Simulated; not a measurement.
Results of a calculation; reference values are marked as such.
Species: neutral thorium. Configuration: [Rn] 6d2 7s2.

Code: a radial shooting solver on a logarithmic mesh with Libxc functionals. Model: scalar-relativistic Kohn-Sham, PBE, spin-unpolarised, spherical densities, point nucleus.

Energy parts (eV):
| part | energy |
|---|---|
| total | -719676.22 |
| kinetic | 839910.72 |
| electron-nucleus | -1815936.00 |
| Hartree | 268687.67 |
| exchange-correlation | -12338.62 |

Orbitals (lengths in bohr, moments of r in powers of bohr; <r^-3> diverges for s and p1/2):
\begin{tabular}{lrrr}
orbital & occ. & eigenvalue (eV) & <r^-3> \\ \hline
1s & 2 & -110063.9 & - \\
2s & 2 & -20409.29 & - \\
2p & 6 & -17070.03 & 43320 \\
3s & 2 & -5115.223 & - \\
3p & 6 & -4183.381 & 10420 \\
3d & 10 & -3350.079 & 1179 \\
4s & 2 & -1286.153 & - \\
4p & 6 & -981.6452 & 2704 \\
4d & 10 & -666.6451 & 277.5 \\
4f & 14 & -329.4051 & 61.15 \\
5s & 2 & -283.2664 & - \\
5p & 6 & -190.5658 & 618.5 \\
5d & 10 & -90.8958 & 50.96 \\
6s & 2 & -45.8872 & - \\
6p & 6 & -23.3289 & 102.8 \\
6d & 2 & -3.0845 & 3.896 \\
7s & 2 & -4.4134 & - \\
\end{tabular}

The highest occupied level is 6d at -3.085 eV. Summed over all electrons, <r^2> = 110.2 bohr^2, which gives a Langevin (diamagnetic) susceptibility term of -87.3 x 10^-6 cm^3/mol. For comparison, the ionisation energy in NIST's Atomic Spectra Database is 6.307 eV (measured). In exact Kohn-Sham theory the highest level is minus the ionisation energy, but local and semilocal functionals leave it too shallow, through self-interaction and a potential that decays too fast; potentials with the right tail come closer. The density falls to 0.001 e/bohr^3 at r = 5.46 bohr.

Beside tabulated values, note that spin-unpolarised runs miss the spin-polarisation part of the exchange energy of open shells, and scalar-relativistic runs lack spin-orbit coupling.

Run time: the calculation behind this needed 0.14 s of wall time on one thread (processor not recorded).
